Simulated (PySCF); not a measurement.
Isomers of H4OSi2. Isolated molecules, 0 K electronic values unless said otherwise. One relaxed conformer stands for each flexible species; it need not be the lowest. Strings in code marks are SMILES.

The vertical ionisation energy (Delta-SCF) from two functionals at the same geometries (B3LYP-D3(BJ)/def2-TZVP), both in PySCF: PBE-D3(BJ)/def2-TZVP and B3LYP-D3(BJ)/def2-TZVP. B3LYP has the VWN-RPA correlation part, as in Gaussian. Delta-SCF ions had no search for a lower state. 

```csv
species,PBE-D3(BJ)/def2-TZVP (eV)
`O[SiH]=[SiH2]` (H–O–Si–Si torsion 31°),7.99
`[SiH3][SiH]=O`,9.66
```

**Question.** What does B3LYP-D3(BJ)/def2-TZVP give for each?

**Answer.** 
- `O[SiH]=[SiH2]` (H–O–Si–Si torsion 31°): 8.02
- `[SiH3][SiH]=O`: 9.82
PBE gives the lower value for both.
